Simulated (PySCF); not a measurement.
## Working with the constants of AtC

UHF-CCSD(T) constants of AtC, ²Π (doublet), unpaired electrons π ↑ (PySCF, scalar-relativistic core potentials, basis sets At cc-pVDZ-PP with ECP60, C cc-pVDZ; masses 209.9871 and 12.0000 u):

```
ωe           : 556.0 cm⁻¹
ωexe         : 2.49 cm⁻¹
Be           : 0.3107 cm⁻¹
αe           : 0.00206 cm⁻¹
De to At + C : 2.13 eV
```

Q: What force constant and bond length do these constants imply?

A: Reduced mass μred = 11.351 u; k = 5.8918×10⁻⁷·μred·ωe² (u, cm⁻¹, mdyn/Å) = 2.07 mdyn/Å; Re = √(16.8576/(μred·Be)) (u, cm⁻¹, Å) = 2.186 Å.

Q: Estimate the centrifugal constant D from the Kratzer relation and find the Dunham coefficient a1.

A: D = 4Be³/ωe² = 3.88e-07 cm⁻¹; a1 = −1 − αeωe/(6Be²) = -2.98.

Correlated steps freeze 5 core orbitals. Correlated levels converge slowly with the basis: in double zeta they bind strong bonds too weakly, by up to about 1 eV, and carry superposition errors of some tenths. Spin–orbit coupling is left out, which matters for elements this heavy, above all for dissociation energies. The state is the lowest determinant that a PBE0 search found; another state may lie lower at other levels.
